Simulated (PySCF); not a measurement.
PySCF input (TPSSh/def2-TZVPD):

```python
from pyscf import gto, scf, dft

mol = gto.M(
    atom='''
    C    -0.97869676   -0.02312708   -0.11952143
    F    -1.53614924   -0.66730619    0.88977126
    F    -1.44889541    1.20920506   -0.18780349
    Br    0.93535950   -0.13538078   -0.16001661
    ''',
    basis='def2-tzvpd',
    charge=0,
    spin=1,
    verbose=4,
)

mf = dft.UKS(mol, xc='tpssh').density_fit(auxbasis='def2-universal-jkfit')
mf.grids.level = 3
mf.conv_tol = 1e-9
mf.max_cycle = 100
mf.max_memory = 1500
mf.kernel()
if not mf.converged:
    mf = mf.newton()
    mf.kernel(mf.make_rdm1())
for _ in range(2):
    mo, _, stable, _ = mf.stability(return_status=True)
    if stable:
        break
    mf.kernel(mf.make_rdm1(mo, mf.mo_occ))
mf.analyze()
```

Output:

```
PySCF version 2.14.0

[INPUT] verbose = 4
[INPUT] num. atoms = 4
[INPUT] num. electrons = 59
[INPUT] charge = 0
[INPUT] spin (= nelec alpha-beta = 2S) = 1
[INPUT] symmetry False subgroup None
[INPUT] Mole.unit = angstrom
[INPUT] Symbol           X                Y                Z      unit          X                Y                Z       unit  Magmom
[INPUT]  1 C     -0.978696760000  -0.023127080000  -0.119521430000 AA   -1.849468835399  -0.043703847261  -0.225862768716 Bohr   0.0
[INPUT]  2 F     -1.536149240000  -0.667306190000   0.889771260000 AA   -2.902901350059  -1.261025940327   1.681423994909 Bohr   0.0
[INPUT]  3 F     -1.448895410000   1.209205060000  -0.187803490000 AA   -2.738015508039   2.285066391838  -0.354897161337 Bohr   0.0
[INPUT]  4 Br     0.935359500000  -0.135380780000  -0.160016610000 AA    1.767573283010  -0.255832596730  -0.302387568281 Bohr   0.0

nuclear repulsion = 242.797600780001
number of shells = 60
number of NR pGTOs = 274
number of NR cGTOs = 174
basis = def2-tzvpd
ecp = {}

******** <class 'pyscf.df.df_jk.DFUKS'> ********
method = DFUKS
initial guess = minao
damping factor = 0
level_shift factor = 0
DIIS = <class 'pyscf.scf.diis.CDIIS'>
diis_start_cycle = 1
diis_space = 8
diis_damp = 0
SCF conv_tol = 1e-09
SCF conv_tol_grad = None
SCF max_cycles = 100
direct_scf = False
number electrons alpha = 30  beta = 29
XC library pyscf.dft.libxc version 7.1.2
    S. Lehtola, C. Steigemann, M. J. T. Oliveira, and M. A. L. Marques,  SoftwareX 7, 1–5 (2018)
XC functionals = tpssh
    V. N. Staroverov, G. E. Scuseria, J. Tao, and J. P. Perdew,  J. Chem. Phys. 119, 12129 (2003)
radial grids:
    Treutler-Ahlrichs [JCP 102, 346 (1995); DOI:10.1063/1.469408] (M4) radial grids

becke partition: Becke, JCP 88, 2547 (1988); DOI:10.1063/1.454033
pruning grids: <function nwchem_prune>
grids dens level: 3
symmetrized grids: False
atomic radii adjust function: <function treutler_atomic_radii_adjust>
small_rho_cutoff = 0
Set gradient conv threshold to 3.16228e-05
tot grids = 63072
******** <class 'pyscf.df.df.DF'> ********
auxbasis = def2-universal-jkfit
init E= -2811.31640913983
  alpha nocc = 30  HOMO = -0.166685206705758  LUMO = -0.0245762112132478
  beta  nocc = 29  HOMO = -0.315228140179868  LUMO = -0.166685206705772

WARN: HOMO -0.166685206705758 >= LUMO -0.166685206705772

cycle= 1 E= -2811.80470041432  delta_E= -0.488  |g|= 0.539  |ddm|= 1.34
[...]
  beta  nocc = 29  HOMO = -0.3105909728858  LUMO = -0.11832202789693
  HOMO = -0.244406924954  LUMO = -0.118322027897  gap/eV = 3.43094
Extra cycle  E= -2811.89339174328  delta_E= 1.63e-10  |g|= 2.59e-05  |ddm|= 3.14e-05
converged SCF energy = -2811.89339174328  <S^2> = 0.75346624  2S+1 = 2.0034632
uhf_internal: lowest eigs of H = [0.30185208 0.31414951 0.3527216 ]
<class 'pyscf.df.df_jk.DFUKS'> wavefunction is stable in the internal stability analysis
**** SCF Summaries ****
Total Energy =                       -2811.893391743278698
Nuclear Repulsion Energy =             242.797600780001432
One-electron Energy =                -4394.373412148355783
Two-electron Energy =                 1339.682419625075681
Two-electron Coulomb Energy =         1457.215032476357919
DFT Exchange-Correlation Energy =     -117.532612851282195
HOMO-LUMO gap [eV] =                     3.430944805122698
**** MO energy ****
                             alpha | beta                alpha | beta
MO #1   energy= -482.591121530947  | -482.590679651624  occ= 1 | 1
MO #2   energy= -62.3044565624676  | -62.3042706331831  occ= 1 | 1
MO #3   energy= -56.0915270109856  | -56.0908958891955  occ= 1 | 1
MO #4   energy= -56.0874387324063  | -56.0870379856288  occ= 1 | 1
MO #5   energy= -56.0870895920479  | -56.0869346509832  occ= 1 | 1
MO #6   energy= -24.6697297424684  | -24.6663609850064  occ= 1 | 1
MO #7   energy= -24.6697254220793  | -24.6663559547237  occ= 1 | 1
MO #8   energy= -10.344278157452   | -10.3287628239108  occ= 1 | 1
MO #9   energy= -8.65114386055998  | -8.65048628882474  occ= 1 | 1
MO #10  energy= -6.47385536664889  | -6.47266966873693  occ= 1 | 1
MO #11  energy= -6.46143936597811  | -6.4606662623258   occ= 1 | 1
MO #12  energy= -6.46052102522138  | -6.4601968562276   occ= 1 | 1
MO #13  energy= -2.59695635059453  | -2.59584339590289  occ= 1 | 1
MO #14  energy= -2.59380023635201  | -2.59263532290801  occ= 1 | 1
MO #15  energy= -2.59313792667758  | -2.59231048660094  occ= 1 | 1
MO #16  energy= -2.58353438155818  | -2.58298947806672  occ= 1 | 1
MO #17  energy= -2.58352022094368  | -2.58298377603179  occ= 1 | 1
MO #18  energy= -1.29631061317387  | -1.28896245182826  occ= 1 | 1
MO #19  energy= -1.23667169600139  | -1.23045459914493  occ= 1 | 1
MO #20  energy= -0.812993375506103 | -0.80438403023728  occ= 1 | 1
MO #21  energy= -0.676974819047679 | -0.662653520289325 occ= 1 | 1
MO #22  energy= -0.583614255999869 | -0.576410169975834 occ= 1 | 1
MO #23  energy= -0.540880967113652 | -0.532438565213205 occ= 1 | 1
MO #24  energy= -0.539054785552653 | -0.507881919994718 occ= 1 | 1
MO #25  energy= -0.458914240834413 | -0.446364422664904 occ= 1 | 1
MO #26  energy= -0.434224824862354 | -0.430956528830636 occ= 1 | 1
MO #27  energy= -0.419420434110731 | -0.407691533838381 occ= 1 | 1
MO #28  energy= -0.326792397663802 | -0.316282735859592 occ= 1 | 1
MO #29  energy= -0.312981701805383 | -0.3105909728858   occ= 1 | 1
MO #30  energy= -0.244406924954397 | -0.11832202789693  occ= 1 | 0
MO #31  energy= -0.0447633357633959 | -0.029490320524793 occ= 0 | 0
MO #32  energy= 0.00805473803480054 | 0.0126625820415959 occ= 0 | 0
MO #33  energy= 0.0285609159550485 | 0.0322452472384777 occ= 0 | 0
MO #34  energy= 0.0351783654163819 | 0.0365894405721336 occ= 0 | 0
MO #35  energy= 0.0357556043991732 | 0.0393653576726249 occ= 0 | 0
MO #36  energy= 0.0592253245268946 | 0.0657216624189434 occ= 0 | 0
MO #37  energy= 0.0814138770353652 | 0.0848598618467645 occ= 0 | 0
MO #38  energy= 0.0878135865409982 | 0.0940378413684156 occ= 0 | 0
MO #39  energy= 0.0959408562218571 | 0.100082765763119  occ= 0 | 0
MO #40  energy= 0.101364596906457  | 0.106754418141364  occ= 0 | 0
MO #41  energy= 0.115879765191111  | 0.12867039115806   occ= 0 | 0
MO #42  energy= 0.125643791527499  | 0.129728803797167  occ= 0 | 0
MO #43  energy= 0.148044823404699  | 0.14985632104772   occ= 0 | 0
MO #44  energy= 0.156331955449131  | 0.159823345291941  occ= 0 | 0
MO #45  energy= 0.163692191182071  | 0.170700141721652  occ= 0 | 0
MO #46  energy= 0.166945772413319  | 0.17185261135372   occ= 0 | 0
MO #47  energy= 0.198525603674841  | 0.203696288483005  occ= 0 | 0
MO #48  energy= 0.20344449953441   | 0.213461387371723  occ= 0 | 0
MO #49  energy= 0.216258378046261  | 0.221552776150876  occ= 0 | 0
MO #50  energy= 0.262727868638453  | 0.269537048715478  occ= 0 | 0
MO #51  energy= 0.269666441881715  | 0.275228891829463  occ= 0 | 0
MO #52  energy= 0.277449354263269  | 0.283247960220038  occ= 0 | 0
MO #53  energy= 0.3019592094975    | 0.312916065821909  occ= 0 | 0
MO #54  energy= 0.314176236734296  | 0.321318300445875  occ= 0 | 0
MO #55  energy= 0.33030826525989   | 0.342515624541659  occ= 0 | 0
MO #56  energy= 0.347170299673018  | 0.352597765946232  occ= 0 | 0
MO #57  energy= 0.352491736330256  | 0.355794914240438  occ= 0 | 0
MO #58  energy= 0.384983791379343  | 0.39123131884083   occ= 0 | 0
MO #59  energy= 0.402196575024641  | 0.40629994317968   occ= 0 | 0
MO #60  energy= 0.41658467787132   | 0.425615480681308  occ= 0 | 0
MO #61  energy= 0.421969602741149  | 0.426274502335637  occ= 0 | 0
MO #62  energy= 0.427093770927372  | 0.432384853900753  occ= 0 | 0
MO #63  energy= 0.444574888756323  | 0.447629345460282  occ= 0 | 0
MO #64  energy= 0.444933753780616  | 0.448590659391885  occ= 0 | 0
MO #65  energy= 0.459268877488481  | 0.462480155447417  occ= 0 | 0
MO #66  energy= 0.501834599014183  | 0.50627320945037   occ= 0 | 0
MO #67  energy= 0.520009739364821  | 0.527375113272706  occ= 0 | 0
MO #68  energy= 0.523130246422883  | 0.528900917310844  occ= 0 | 0
MO #69  energy= 0.57904106331471   | 0.583995880493944  occ= 0 | 0
MO #70  energy= 0.591772498068433  | 0.594358319588505  occ= 0 | 0
MO #71  energy= 0.623606781477866  | 0.624851746589545  occ= 0 | 0
MO #72  energy= 0.626487949834824  | 0.635904785386257  occ= 0 | 0
MO #73  energy= 0.66226148717843   | 0.667077062920218  occ= 0 | 0
MO #74  energy= 0.672250626386002  | 0.673477761441239  occ= 0 | 0
MO #75  energy= 0.688960145339753  | 0.691922394044671  occ= 0 | 0
MO #76  energy= 0.706218146479846  | 0.712120614336141  occ= 0 | 0
MO #77  energy= 0.765391666390771  | 0.769621385094657  occ= 0 | 0
MO #78  energy= 0.787284966586384  | 0.792984549606321  occ= 0 | 0
MO #79  energy= 0.863063425679255  | 0.875146861517949  occ= 0 | 0
MO #80  energy= 0.888636153288024  | 0.909308963639286  occ= 0 | 0
MO #81  energy= 0.902176205150978  | 0.914022647323876  occ= 0 | 0
MO #82  energy= 0.951418360157091  | 0.96008658110848   occ= 0 | 0
MO #83  energy= 0.976942589811633  | 0.981381536967594  occ= 0 | 0
MO #84  energy= 1.05281118526646   | 1.06970707907623   occ= 0 | 0
MO #85  energy= 1.07671571065981   | 1.08814321293073   occ= 0 | 0
MO #86  energy= 1.10559387069078   | 1.11418611611099   occ= 0 | 0
MO #87  energy= 1.1262679082227    | 1.13569572626188   occ= 0 | 0
MO #88  energy= 1.14812339062299   | 1.1523923027904    occ= 0 | 0
MO #89  energy= 1.18586560657204   | 1.19450955136915   occ= 0 | 0
MO #90  energy= 1.20848254973621   | 1.21719656910828   occ= 0 | 0
MO #91  energy= 1.24245046544149   | 1.24772668085333   occ= 0 | 0
MO #92  energy= 1.28893029396165   | 1.29214946243323   occ= 0 | 0
MO #93  energy= 1.4453360938869    | 1.46067989830411   occ= 0 | 0
MO #94  energy= 1.45881962955079   | 1.47152270389129   occ= 0 | 0
MO #95  energy= 1.47444555381325   | 1.47769827732202   occ= 0 | 0
MO #96  energy= 1.47696828686885   | 1.48453363696276   occ= 0 | 0
MO #97  energy= 1.4775052667955    | 1.48584236604949   occ= 0 | 0
MO #98  energy= 1.49880246390032   | 1.50739524422017   occ= 0 | 0
MO #99  energy= 1.50308366393483   | 1.50952116491429   occ= 0 | 0
MO #100 energy= 1.51554119970027   | 1.53973701527058   occ= 0 | 0
MO #101 energy= 1.5884796946347    | 1.61140357677943   occ= 0 | 0
MO #102 energy= 1.65561417054176   | 1.66287519845206   occ= 0 | 0
MO #103 energy= 1.67154274978121   | 1.67719009347441   occ= 0 | 0
MO #104 energy= 1.69744088113604   | 1.70166844903312   occ= 0 | 0
[...]
```

It need not be the lowest isomer of its formula.
